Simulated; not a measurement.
Gas-phase electronic energies from the program, PBE0-D4/def2-TZVP geometries. CCSD(T)/CBS is the MP2 limit (def2-TZVPP, def2-QZVPP) plus CCSD(T) − MP2 in def2-TZVPP, frozen cores. Each species was taken in one conformer, which may not be the lowest.

`NC[SiH2][AlH2]` + `O[SiH2][AlH2]` → `[AlH2][O][SiH2][AlH2]` + `NC[SiH3]`  (cleavage of the Al–Si bond)

```csv
level,ΔE (kJ/mol)
HF/def2-TZVPP,-184.9
MP2/def2-QZVPP,-174.4
```

Task: What does CCSD(T)/CBS give? (Best estimate.)

Result: The calculation gave: -163.9 kJ/mol. The listed levels differ from it by -21.0, -10.5 kJ/mol.

Largest T1 diagnostic among the species: 0.013.

In def2-TZVPP, CCSD(T) changes the Hartree–Fock value by +20.5 kJ/mol (the triples alone add +2.8 kJ/mol) and MP2 changes it by +11.1 kJ/mol. From PBE to PBE0 (25 % exact exchange), in def2-TZVPP and without D4, ΔE moves by −6.5 kJ/mol.

CCSD(T)/CBS has its own doubt, a few kJ/mol and more with outer-core shells, so smaller differences from it don't rank the levels.

Wall times of runs on species here: PBE0-D4/def2-TZVP vibrational analysis (3 runs), 81 s to 2.8 min each. They ran on 2 threads of Arm Neoverse N1 or Arm Neoverse V2. Shared hosts; development build.
